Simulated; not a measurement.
Gas-phase electronic energies from the program, PBE0-D4/def2-TZVP geometries. CBS: MP2 limit from def2 TZ/QZ plus the TZ coupled-cluster correction, frozen cores. This one scheme is used for every species. DFT in def2-TZVPP. B3LYP here is the variant with VWN-RPA as its local correlation; programs differ in this. For Ge outer-core shells are correlated without core-valence functions, which leaves a few kJ/mol of doubt a bond. Scalar relativity is left out up to krypton.

Consider the germylene formation by 1,1-elimination: `[CH3][GeH2][C]#N` → `CC#N` + `[GeH2]`.

CCSD(T)/CBS gives +197.9 kJ/mol.

(1) Another level gave +207.7 kJ/mol. Which?
A. LDA (SPW92)/def2-TZVPP
B. B3LYP-D4/def2-TZVPP
C. CCSD/def2-TZVPP
D. PBE-D4/def2-TZVPP

Largest T1 diagnostic among the species: 0.012.

## Answers

(1) A. LDA (SPW92) 207.7, CCSD/def2-TZVPP 198.6, B3LYP-D4 171.2, PBE-D4 181.1 kJ/mol.

The D4 term adds +10.9 kJ/mol with B3LYP and +5.9 kJ/mol with PBE0; it sums over pairs of atoms, weighted by their polarisabilities, and B3LYP, whose exchange is more repulsive, gets the larger term. From BLYP to BHLYP (50 % exact exchange), in def2-TZVPP and without D4, ΔE moves by +27.5 kJ/mol.

CCSD(T)/CBS has its own doubt, a few kJ/mol and more with outer-core shells, so smaller differences from it don't rank the levels.

Wall-clock times of runs on species here (3 to 9 atoms): PBE0-D4/def2-TZVPP single point (3 runs), 0.55 to 4.7 s each; PBE0-D4/def2-TZVP vibrational analysis (3 runs), 3 s to 4.5 min each. They ran on 2 to 4 threads of Intel Xeon Platinum 8488C (where recorded). Some hosts were shared, so the times are rough. The program was a development build.
